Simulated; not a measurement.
An input meant for `CN(C)c1ccc(-c2ncccn2)nc1` (charge 0, singlet).

```yaml
crystal:
  periodic: [false, false, false]
  atoms:
    - {symbol: C, position_ang: [-3.894309, 1.150400, -0.158419]}
    - {symbol: N, position_ang: [-3.129215, -0.080588, -0.134908]}
    - {symbol: C, position_ang: [-3.812316, -1.360181, -0.139282]}
    - {symbol: C, position_ang: [-1.754691, -0.030800, -0.072530]}
    - {symbol: C, position_ang: [-1.038847, 1.197287, -0.041988]}
    - {symbol: C, position_ang: [0.351973, 1.178042, 0.014152]}
    - {symbol: C, position_ang: [1.036549, -0.056967, 0.043471]}
    - {symbol: C, position_ang: [2.519942, -0.092022, 0.099575]}
    - {symbol: N, position_ang: [3.154761, 1.105379, 0.118114]}
    - {symbol: C, position_ang: [4.489549, 1.084627, 0.166582]}
    - {symbol: C, position_ang: [5.223410, -0.110750, 0.198337]}
    - {symbol: C, position_ang: [4.465091, -1.292324, 0.174109]}
    - {symbol: N, position_ang: [3.130129, -1.297282, 0.125890]}
    - {symbol: N, position_ang: [0.369191, -1.228311, 0.020867]}
    - {symbol: C, position_ang: [-0.956623, -1.219247, -0.032332]}
    - {symbol: H, position_ang: [-3.735106, 1.763808, 0.758650]}
    - {symbol: H, position_ang: [-4.971362, 0.911850, -0.224346]}
    - {symbol: H, position_ang: [-3.632723, 1.786509, -1.034780]}
    - {symbol: H, position_ang: [-3.514736, -1.989563, -1.008214]}
    - {symbol: H, position_ang: [-4.902873, -1.191998, -0.202011]}
    - {symbol: H, position_ang: [-3.609913, -1.949583, 0.784192]}
    - {symbol: H, position_ang: [-1.565969, 2.160209, -0.064113]}
    - {symbol: H, position_ang: [0.937351, 2.107433, 0.036839]}
    - {symbol: H, position_ang: [5.000229, 2.065326, 0.183095]}
    - {symbol: H, position_ang: [6.322050, -0.121032, 0.238822]}
    - {symbol: H, position_ang: [4.961353, -2.280824, 0.197106]}
    - {symbol: H, position_ang: [-1.442905, -2.209399, -0.046855]}
basis:
  gaussian: {orbitals: cc-pVDZ}
hamiltonian: {xc: {name: HF}}
correlation: {active_space: {window: {electrons: 6, orbitals: 2}}}
output: {forces: true}
```

```sh
$ dft run in.yaml --threads 6 --pin off --events-out ev --progress --plain --max-ram 7833MiB
```

Shortened log:

```
Functional definition: HF
2511 factors; integrals over basis functions are off by at most 1.3e-3 eV
mean field evaluation 1: about -17444.1412 eV, gradient 4.8e1 eV
mean field evaluation 2: about -17444.9472 eV, gradient 4.8e1 eV
mean field evaluation 4: about -17452.0202 eV, gradient 8.0e0 eV
mean field evaluation 8: about -17452.2101 eV, gradient 6.5e-1 eV
mean field evaluation 16: about -17452.2131 eV, gradient 1.6e-6 eV
mean field -17452.21307306 eV, -641.3570009000 hartree, gradient 1.6e-6 eV, S^2 0.000000; 0 other end points of the search recorded, 0 dependent functions left out
reference -17452.21307306 eV, -641.3570009000 hartree; 53, 53 occupied and 217, 217 virtual orbitals, 2511 factors
Error: 6 electrons in 2 orbitals form no window around the highest filled level of the reference
```

In this input the active space doesn't fit the electrons. The run stopped with an error.

Run time: the calculation behind this (27 atoms in its input) lasted 2.6 s of wall time on 6 threads of Intel Xeon 6975P-C. The host was shared with other jobs. The program was a development build.
